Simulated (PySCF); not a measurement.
Isomers of C6H13OPSi.

All values: PBE0/pcSseg-1 (PySCF) at GFN2-xTB geometries, gas phase, one conformer each.

Problem. Rank by the highest IAO charge on any atom, lowest value first.
A. `[CH3:1][O:2][C:3]1=[C:4]([CH3:5])[CH2:6][P:7]([SiH3:8])[CH2:9]1` with C1–O2–C3–C4 171°, C3–C4–C6–P7 17°, C4–C6–P7–Si8 76°, C6–P7–C9–C3 21°, O2–C3–C9–P7 168°
B. `[CH3:1][SiH2:2][P:3]1[CH2:4][CH2:5][C:6](=[O:7])[CH2:8][CH2:9]1` with C1–Si2–P3–C4 76°, Si2–P3–C4–C5 162°, P3–C4–C5–C6 -65°, C4–C5–C6–O7 -117°, C5–C6–C8–C9 -62°
C. `[CH2:1]=[C:2]([CH2:3][CH3:4])[Si@:5]1([PH2:6])[CH2:7][CH2:8][O:9]1` with C1–C2–C3–C4 115°, C1–C2–Si5–P6 -104°, C2–Si5–P6–H 25° and 118°
D. `[CH2:1]=[CH:2][P@:3](=[O:4])([CH2:5][SiH3:6])[CH:7]1[CH2:8][CH2:9]1` with C1–C2–P3–O4 -2°, C2–P3–C5–Si6 73°, C2–P3–C7–C8 -93°
E. `[CH3:1][CH2:2][CH2:3][P@:4]1(=[O:5])[C:6]([CH3:7])=[C:8]1[SiH3:9]` with C1–C2–C3–P4 -60°, C2–C3–P4–O5 -51°
F. `[CH2:1]=[CH:2][Si@H:3]1[CH2:4][CH2:5][P@H:6](=[O:7])[CH2:8][CH2:9]1` with C1–C2–Si3–C4 -72°, C2–Si3–C4–C5 173°, Si3–C4–C5–P6 -58°, C4–C5–P6–O7 -173°, C5–P6–C8–C9 -59°

Solution. A (+0.391 e), B (+0.573 e), C (+1.064 e), F (+1.420 e), E (+1.438 e), D (+1.534 e).

Problem. Rank by the highest Hirshfeld charge on any atom, highest value first.
A. `[CH3:1][CH2:2][CH2:3][P@:4]1(=[O:5])[C:6]([CH3:7])=[C:8]1[SiH3:9]` with C1–C2–C3–P4 -60°, C2–C3–P4–O5 -51°
B. `[CH2:1]=[C:2]([CH2:3][CH3:4])[Si@:5]1([PH2:6])[CH2:7][CH2:8][O:9]1` with C1–C2–C3–C4 115°, C1–C2–Si5–P6 -104°, C2–Si5–P6–H 25° and 118°
C. `[CH2:1]=[CH:2][P@:3](=[O:4])([CH2:5][SiH3:6])[CH:7]1[CH2:8][CH2:9]1` with C1–C2–P3–O4 -2°, C2–P3–C5–Si6 73°, C2–P3–C7–C8 -93°
D. `[O:1]=[C:2]1[CH2:3][CH2:4][P:5]([CH2:6][SiH3:7])[CH2:8][CH2:9]1` with C4–P5–C6–Si7 -171°, O1–C2–C3–C4 -116°, C2–C3–C4–P5 -65°, C3–C4–P5–C6 161°, C4–P5–C8–C9 -60°
E. `[CH3:1][SiH2:2][P:3]1[CH2:4][CH2:5][C:6](=[O:7])[CH2:8][CH2:9]1` with C1–Si2–P3–C4 76°, Si2–P3–C4–C5 162°, P3–C4–C5–C6 -65°, C4–C5–C6–O7 -117°, C5–C6–C8–C9 -62°
F. `[CH3:1][CH2:2][C:3]1=[C:4]([SiH3:5])[CH2:6][P@H:7](=[O:8])[CH2:9]1` with C1–C2–C3–C4 105°, C3–C4–C6–P7 -20°, C4–C6–P7–O8 153°, C6–P7–C9–C3 -27°, C2–C3–C9–P7 -161°

Solution. C (+0.428 e), F (+0.413 e), B (+0.393 e), A (+0.381 e), D (+0.311 e), E (+0.287 e).

Problem. Rank by LUMO energy, highest first.
A. `[CH2:1]=[CH:2][Si@H:3]1[CH2:4][CH2:5][P@H:6](=[O:7])[CH2:8][CH2:9]1` with C1–C2–Si3–C4 -72°, C2–Si3–C4–C5 173°, Si3–C4–C5–P6 -58°, C4–C5–P6–O7 -173°, C5–P6–C8–C9 -59°
B. `[CH3:1][SiH2:2][P:3]1[CH2:4][CH2:5][C:6](=[O:7])[CH2:8][CH2:9]1` with C1–Si2–P3–C4 76°, Si2–P3–C4–C5 162°, P3–C4–C5–C6 -65°, C4–C5–C6–O7 -117°, C5–C6–C8–C9 -62°
C. `[CH2:1]=[C:2]([CH2:3][CH3:4])[Si@:5]1([PH2:6])[CH2:7][CH2:8][O:9]1` with C1–C2–C3–C4 115°, C1–C2–Si5–P6 -104°, C2–Si5–P6–H 25° and 118°
D. `[CH3:1][CH2:2][CH2:3][P@:4]1(=[O:5])[C:6]([CH3:7])=[C:8]1[SiH3:9]` with C1–C2–C3–P4 -60°, C2–C3–P4–O5 -51°
E. `[CH3:1][O:2][C:3]1=[C:4]([CH3:5])[CH2:6][P:7]([SiH3:8])[CH2:9]1` with C1–O2–C3–C4 171°, C3–C4–C6–P7 17°, C4–C6–P7–Si8 76°, C6–P7–C9–C3 21°, O2–C3–C9–P7 168°

Solution. E (0.32 eV), C (-0.37 eV), B (-0.52 eV), A (-0.68 eV), D (-0.90 eV).

All values together:

```json
{"SMILES": "C[SiH2]P1CCC(=O)CC1", "μ (D)": "2.51", "HOMO (eV)": "-6.87", "LUMO (eV)": "-0.52", "lowest IAO charge (e)": "-0.708 (C)", "highest IAO charge (e)": "+0.573 (Si)", "lowest Hirshfeld charge (e)": "-0.238 (O)", "highest Hirshfeld charge (e)": "+0.287 (Si)"}
{"SMILES": "CCC1=C([SiH3])C[P@H](=O)C1", "μ (D)": "4.04", "HOMO (eV)": "-7.40", "LUMO (eV)": "-0.63", "lowest IAO charge (e)": "-0.907 (O)", "highest IAO charge (e)": "+1.420 (P)", "lowest Hirshfeld charge (e)": "-0.408 (O)", "highest Hirshfeld charge (e)": "+0.413 (P)"}
{"SMILES": "C=C[P@](=O)(C[SiH3])C1CC1", "μ (D)": "3.50", "HOMO (eV)": "-7.71", "LUMO (eV)": "-0.55", "lowest IAO charge (e)": "-0.931 (O)", "highest IAO charge (e)": "+1.534 (P)", "lowest Hirshfeld charge (e)": "-0.378 (O)", "highest Hirshfeld charge (e)": "+0.428 (P)"}
{"SMILES": "CCC[P@]1(=O)C(C)=C1[SiH3]", "μ (D)": "3.94", "HOMO (eV)": "-6.83", "LUMO (eV)": "-0.90", "lowest IAO charge (e)": "-0.897 (O)", "highest IAO charge (e)": "+1.438 (P)", "lowest Hirshfeld charge (e)": "-0.393 (O)", "highest Hirshfeld charge (e)": "+0.381 (P)"}
{"SMILES": "C=C[Si@H]1CC[P@H](=O)CC1", "μ (D)": "4.63", "HOMO (eV)": "-7.38", "LUMO (eV)": "-0.68", "lowest IAO charge (e)": "-0.933 (O)", "highest IAO charge (e)": "+1.420 (P)", "lowest Hirshfeld charge (e)": "-0.419 (O)", "highest Hirshfeld charge (e)": "+0.406 (P)"}
{"SMILES": "O=C1CCP(C[SiH3])CC1", "μ (D)": "2.22", "HOMO (eV)": "-6.96", "LUMO (eV)": "-0.52", "lowest IAO charge (e)": "-0.722 (C)", "highest IAO charge (e)": "+0.602 (Si)", "lowest Hirshfeld charge (e)": "-0.239 (O)", "highest Hirshfeld charge (e)": "+0.311 (Si)"}
{"SMILES": "COC1=C(C)CP([SiH3])C1", "μ (D)": "1.53", "HOMO (eV)": "-5.97", "LUMO (eV)": "0.32", "lowest IAO charge (e)": "-0.459 (C)", "highest IAO charge (e)": "+0.391 (Si)", "lowest Hirshfeld charge (e)": "-0.124 (C)", "highest Hirshfeld charge (e)": "+0.237 (Si)"}
{"SMILES": "C=C(CC)[Si@]1(P)CCO1", "μ (D)": "1.60", "HOMO (eV)": "-7.11", "LUMO (eV)": "-0.37", "lowest IAO charge (e)": "-0.671 (O)", "highest IAO charge (e)": "+1.064 (Si)", "lowest Hirshfeld charge (e)": "-0.262 (O)", "highest Hirshfeld charge (e)": "+0.393 (Si)"}
```

Conformers: `[CH3:1][SiH2:2][P:3]1[CH2:4][CH2:5][C:6](=[O:7])[CH2:8][CH2:9]1` with C1–Si2–P3–C4 76°, Si2–P3–C4–C5 162°, P3–C4–C5–C6 -65°, C4–C5–C6–O7 -117°, C5–C6–C8–C9 -62°; `[CH3:1][CH2:2][C:3]1=[C:4]([SiH3:5])[CH2:6][P@H:7](=[O:8])[CH2:9]1` with C1–C2–C3–C4 105°, C3–C4–C6–P7 -20°, C4–C6–P7–O8 153°, C6–P7–C9–C3 -27°, C2–C3–C9–P7 -161°; `[CH2:1]=[CH:2][P@:3](=[O:4])([CH2:5][SiH3:6])[CH:7]1[CH2:8][CH2:9]1` with C1–C2–P3–O4 -2°, C2–P3–C5–Si6 73°, C2–P3–C7–C8 -93°; `[CH3:1][CH2:2][CH2:3][P@:4]1(=[O:5])[C:6]([CH3:7])=[C:8]1[SiH3:9]` with C1–C2–C3–P4 -60°, C2–C3–P4–O5 -51°; `[CH2:1]=[CH:2][Si@H:3]1[CH2:4][CH2:5][P@H:6](=[O:7])[CH2:8][CH2:9]1` with C1–C2–Si3–C4 -72°, C2–Si3–C4–C5 173°, Si3–C4–C5–P6 -58°, C4–C5–P6–O7 -173°, C5–P6–C8–C9 -59°; `[O:1]=[C:2]1[CH2:3][CH2:4][P:5]([CH2:6][SiH3:7])[CH2:8][CH2:9]1` with C4–P5–C6–Si7 -171°, O1–C2–C3–C4 -116°, C2–C3–C4–P5 -65°, C3–C4–P5–C6 161°, C4–P5–C8–C9 -60°; `[CH3:1][O:2][C:3]1=[C:4]([CH3:5])[CH2:6][P:7]([SiH3:8])[CH2:9]1` with C1–O2–C3–C4 171°, C3–C4–C6–P7 17°, C4–C6–P7–Si8 76°, C6–P7–C9–C3 21°, O2–C3–C9–P7 168°; `[CH2:1]=[C:2]([CH2:3][CH3:4])[Si@:5]1([PH2:6])[CH2:7][CH2:8][O:9]1` with C1–C2–C3–C4 115°, C1–C2–Si5–P6 -104°, C2–Si5–P6–H 25° and 118°.

Cost: 8 timed runs behind this (PBE0/pcSseg-1 NMR shielding; inputs of 22 atoms) needed 44 s to 2.9 min of wall time each (median 71 s), on one thread of various Arm Neoverse and Intel Xeon processors (where recorded). Some hosts were shared, so the times are rough.
